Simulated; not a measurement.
Species: the platinum ion Pt2+. Configuration: [Kr] 4d10 4f14 5s2 5p5 5d8 6d1 (not the ground configuration). Method: Dirac Kohn-Sham, HCTH/407, spin-unpolarised, spherical densities, finite nucleus; open shells fill j = l - 1/2 first; Fermi nuclear charge, rms radius 5.427 fm; computed with a radial shooting solver on a logarithmic mesh with Libxc functionals.

X-ray form factor f0, the Fourier transform of the density (f0(0) = 76):

| sin(theta)/lambda (1/angstrom) | f0 (electrons) |
|---|---|
| 0.05 | 74.954 |
| 0.1 | 72.496 |
| 0.15 | 69.436 |
| 0.2 | 65.997 |
| 0.25 | 62.346 |
| 0.3 | 58.701 |
| 0.4 | 52.003 |
| 0.5 | 46.365 |
| 0.6 | 41.638 |
| 0.8 | 33.993 |
| 1 | 27.973 |
| 1.25 | 22.376 |
| 1.5 | 18.661 |
| 2 | 14.604 |

Run time: the calculation behind this took 0.27 s on one thread (processor not recorded).
